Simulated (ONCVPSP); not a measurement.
# What the settings do to the ONCV potential of berkelium (Bk)

Base potential:

```json
{
  "Element": "berkelium",
  "Generator": "ONCVPSP 4.0.1",
  "Type": "optimised norm-conserving Vanderbilt (ONCV)",
  "Functional": "PBEsol",
  "Relativity": "scalar-relativistic",
  "Frozen core": "[Xe] 4f14 5d10 5f8",
  "Valence charge": "11",
  "Reference configuration": "6s2 6p6 6d1 7s2",
  "Partial waves": "6s+7s: rc 2.45 bohr, ncon 4, nbas 8, qcut 5.4 1/bohr, 2 projectors; 6p: rc 2.20 bohr, ncon 5, nbas 8, qcut 6.4 1/bohr, 2 projectors, debl 3.1 Ha; 6d: rc 4.00 bohr, ncon 5, nbas 10, qcut 3.3 1/bohr, 2 projectors, debl 3.8 Ha",
  "Local potential": "polynomial inside 1.45 bohr (lpopt 5, dvloc0 -1 Ha)",
  "Core correction": "polynomial model core, fcfact 0.55"
}
```

Cutoffs, loose and tight: the cutoffs (Ha) at which the residual kinetic energy of the hardest occupied pseudo-wave falls to 1 and 0.1 mHa per electron. They do not see the model core or the augmentation charge, which bear on the density cutoff. Test errors are all-electron minus pseudo excitation energies from the reference, over the configurations 6s2 6p6 6d1 7s1; 6s2 6p6 6d1 7s0; 6s2 6p6 6d0 7s0; 6s1 6p6 6d1 7s2. A dash means not determined; rows that change the core or the reference have their own tests. The largest error is taken over the tests solved by every variant that gives reliable tests at all: 6s1 6p6 6d1 7s2; 6s2 6p6 6d1 7s0; 6s2 6p6 6d1 7s1.

3 further variants are left out, since the program set their typed debl aside.

A true bound ghost makes a file unfit for plane-wave use even where its test errors are small: the radial tests pick states by their node count and pass the ghost by.

```
      change    outcome  cutoff, loose  cutoff, tight  bound ghosts  GHOST(+) flags above zero  largest test error (meV)
        base  generated          16 Ha          18 Ha             s                       p, d                     -1385
   p: debl 1  generated          16 Ha          18 Ha             s                       p, d                     -1380
 p: debl 1.7  generated          16 Ha          18 Ha             s                       p, d                     -1382
   p: debl 3  generated          16 Ha          18 Ha             s                       p, d                     -1385
p: debl 4.05  generated          16 Ha          18 Ha             s                       p, d                     -1385
```

Reading the sweep of the debl of the p channel (base included, trends over the rows without a ghost): Bound ghosts are found at 1, 1.7, 3, 3.1, 4.05 Ha. Every judged row has one, so this setting neither creates nor removes them.

Run times: 3 timed runs behind this took 7.3 s of wall time each, on one thread (processor not recorded).
